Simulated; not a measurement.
All-electron atom: Ra+ in [Rn] 7s1 (the NIST ground configuration).

All-electron calculation, Dirac Kohn-Sham, PBE, spin-unpolarised, spherical densities, finite nucleus; Fermi nuclear charge, rms radius 5.7211 fm. Program: a radial shooting solver on a logarithmic mesh with Libxc functionals.

Energy parts (eV):
total: -681332.90
kinetic: 815241.44
electron-nucleus: -1741226.07
Hartree: 256662.45
exchange-correlation: -12010.72

Orbitals (lengths in bohr, moments of r in powers of bohr):
1s1/2: occ. 2; eigenvalue (eV) -103905.8; <r^2> 0.0002965; <1/r> 113.4; <r^4> 2.478e-07; <r> 0.01457
2s1/2: occ. 2; eigenvalue (eV) -19082.12; <r^2> 0.004399; <1/r> 28.42; <r^4> 0.00003437; <r> 0.06046
2p1/2: occ. 2; eigenvalue (eV) -18387.26; <r^2> 0.003056; <1/r> 28.39; <r^4> 0.00001988; <r> 0.04921
2p3/2: occ. 4; eigenvalue (eV) -15312.31; <r^2> 0.004227; <1/r> 21.65; <r^4> 0.00003509; <r> 0.05890
3s1/2: occ. 2; eigenvalue (eV) -4736.775; <r^2> 0.02844; <1/r> 10.38; <r^4> 0.001227; <r> 0.1572
3p1/2: occ. 2; eigenvalue (eV) -4418.218; <r^2> 0.02565; <1/r> 10.30; <r^4> 0.001048; <r> 0.1480
3p3/2: occ. 4; eigenvalue (eV) -3718.297; <r^2> 0.03185; <1/r> 8.523; <r^4> 0.001588; <r> 0.1655
3d3/2: occ. 4; eigenvalue (eV) -3200.412; <r^2> 0.02405; <1/r> 8.426; <r^4> 0.001019; <r> 0.1431
3d5/2: occ. 6; eigenvalue (eV) -3055.245; <r^2> 0.02571; <1/r> 8.052; <r^4> 0.001150; <r> 0.1484
4s1/2: occ. 2; eigenvalue (eV) -1166.036; <r^2> 0.1335; <1/r> 4.438; <r^4> 0.02563; <r> 0.3438
4p1/2: occ. 2; eigenvalue (eV) -1023.951; <r^2> 0.1340; <1/r> 4.331; <r^4> 0.02641; <r> 0.3430
4p3/2: occ. 4; eigenvalue (eV) -845.7799; <r^2> 0.1628; <1/r> 3.719; <r^4> 0.03882; <r> 0.3786
4d3/2: occ. 4; eigenvalue (eV) -615.7334; <r^2> 0.1647; <1/r> 3.533; <r^4> 0.04217; <r> 0.3779
4d5/2: occ. 6; eigenvalue (eV) -582.6305; <r^2> 0.1741; <1/r> 3.402; <r^4> 0.04705; <r> 0.3888
4f5/2: occ. 6; eigenvalue (eV) -281.5402; <r^2> 0.1749; <1/r> 3.112; <r^4> 0.05618; <r> 0.3850
4f7/2: occ. 8; eigenvalue (eV) -273.3100; <r^2> 0.1799; <1/r> 3.062; <r^4> 0.05936; <r> 0.3907
5s1/2: occ. 2; eigenvalue (eV) -246.7402; <r^2> 0.6003; <1/r> 1.926; <r^4> 0.5089; <r> 0.7326
5p1/2: occ. 2; eigenvalue (eV) -193.8359; <r^2> 0.6631; <1/r> 1.813; <r^4> 0.6335; <r> 0.7682
5p3/2: occ. 4; eigenvalue (eV) -154.7714; <r^2> 0.8104; <1/r> 1.589; <r^4> 0.9485; <r> 0.8494
5d3/2: occ. 4; eigenvalue (eV) -77.8069; <r^2> 1.092; <1/r> 1.352; <r^4> 1.846; <r> 0.9791
5d5/2: occ. 6; eigenvalue (eV) -72.2589; <r^2> 1.163; <1/r> 1.304; <r^4> 2.098; <r> 1.010
6s1/2: occ. 2; eigenvalue (eV) -40.3583; <r^2> 3.146; <1/r> 0.7845; <r^4> 14.36; <r> 1.677
6p1/2: occ. 2; eigenvalue (eV) -26.3565; <r^2> 4.107; <1/r> 0.6815; <r^4> 25.38; <r> 1.910
6p3/2: occ. 4; eigenvalue (eV) -20.6860; <r^2> 5.254; <1/r> 0.5931; <r^4> 41.89; <r> 2.159
7s1/2: occ. 1; eigenvalue (eV) -7.6917; <r^2> 20.77; <1/r> 0.2914; <r^4> 631.8; <r> 4.309
6d3/2: occ. 0; eigenvalue (eV) -6.3077; <r^2> 14.24; <1/r> 0.3635; <r^4> 352.0; <r> 3.497
6d5/2: occ. 0; eigenvalue (eV) -5.9737; <r^2> 15.48; <1/r> 0.3475; <r^4> 414.0; <r> 3.647
7p1/2: occ. 0; eigenvalue (eV) -5.1358; <r^2> 31.41; <1/r> 0.2350; <r^4> 1451; <r> 5.297
7p3/2: occ. 0; eigenvalue (eV) -4.4952; <r^2> 38.24; <1/r> 0.2120; <r^4> 2122; <r> 5.852

The highest occupied level is 7s1/2 at -7.692 eV. The electron density at the nucleus is 4.434e+06 e/bohr^3.

Timing: the run behind this took 0.18 s of wall time on one thread (processor not recorded).
